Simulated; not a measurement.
Ideal-gas functions of C2H4SSi (`SC1=C[SiH2]1`) at 400 K and 1 bar, from a frequency run at PBE0-D4/def2-TZVP.

Molar mass 88.21 g/mol, point group Cs (symmetry number 1), electronic degeneracy 1, moments of inertia 32.82, 204.01, 230.791 u Å². Harmonic wavenumbers (cm⁻¹, unscaled): 243, 250, 343, 478, 568, 654, 661, 789, 809, 926, 969, 998, 1081, 1581, 2229, 2235, 2711, 3226.

Use S(trans) = R[1.5 ln M + 2.5 ln T − 1.1517]; rotational temperatures θ = 24.2544 K / I; S(rot) = R[ln(√π/σ · √(T³/θAθBθC)) + 1.5]; for each mode x = 1.438777 ν̃/T, S = R[x/(eˣ − 1) − ln(1 − e⁻ˣ)] and H = RT x/(eˣ − 1); 1 cm⁻¹ = 0.0119627 kJ/mol; R = 8.31446 J/(mol·K).

Question: By hand: the entropy, in J/(mol·K).

Answer: Translation 170.8. Rotation: θ = 0.739, 0.1189, 0.1051 K, giving 111.4. Vibration, mode by mode: 9.69, 9.47, 7.08, 4.76, 3.68, 2.89, 2.83, 1.97, 1.86, 1.33, 1.17, 1.08, 0.85, 0.19, 0.02, 0.02, 0.01, 0.00, in all 48.9. Electronic 0.0. Sum 331.1 J/(mol·K).

Question: By hand: H − E and G − E in kJ/mol, counted from the electronic energy.

Answer: Zero-point energy ½ × 20751 × 0.0119627 = 124.1; thermal vibration 12.3; translation, rotation and pV give 4 RT = 13.3. H − E = 149.7 kJ/mol, and G − E = 149.7 − 400 × 331.1/1000 = 17.3 kJ/mol.

Vibration gives 15 % of the entropy. The sum counts one conformer and one mirror image; others add a mixing term.

Wall-clock times of runs on this molecule (8 atoms): PBE0-D4/def2-TZVP relaxation, 44 s; PBE0-D4/def2-TZVP vibrational analysis, 4.1 min. They ran on 2 threads of Intel Xeon at 2.5 GHz. The hosts were shared, and the program was a development build.
